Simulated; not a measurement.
Starting geometry of a relaxation: C2H3FSi, drawn as FC1=[SiH]C1.

```xyz
7

F     -1.0207     2.1062     0.0273
C     -0.4920    -0.6045     0.0390
Si     1.0887    -0.0879    -0.0636
C     -0.4091     0.8945     0.0101
H     -0.7987    -1.0042     1.0274
H     -0.9134    -1.0349    -0.8925
H      2.5453    -0.2693    -0.1477
```
Charge 0, spin multiplicity 1.

**Question.** Describe the outcome of relaxing it with B3LYP (VWN5)/def2-TZVP, restricted.

**Answer.** After 8 energy evaluations the energy has fallen by 37.7 kcal/mol and the intended bonds are there. The end point (Cs): first-order saddle, 368i cm⁻¹. The lowest imaginary mode moves mainly H7. The symmetry of the start probably held the run here.
Displaced along the imaginary mode, the structure relaxes by a further 38.1 kcal/mol and now it rearranges, SMILES C=C(F)[SiH]. No longer counted as bonds: C2–Si3 (1.90 → 2.83 Å). The end point (Cs): minimum.

Final geometry:
```xyz
7

F     -0.2390     1.3126    -0.9424
C     -1.0249    -0.5815     0.1071
Si     1.7471    -0.1655     0.4916
C      0.0133     0.2171    -0.1681
H     -0.8731    -1.4613     0.7169
H     -2.0243    -0.3784    -0.2620
H      2.3883     1.0536    -0.1517
```

Another start of this set ends 57.3 kcal/mol lower at this level (bonds 1 C–C, 3 C–H, 1 C–Si, 1 F–Si; Cs). Bonds are judged by distance (1.2 times the sum of covalent radii, 1.32 for bridging hydrogen, 1.5 where pieces are held stiffly; atoms across a flat four-ring of two O, N, S or halogen bridges, and doubly bridged s-block atoms, are not joined).
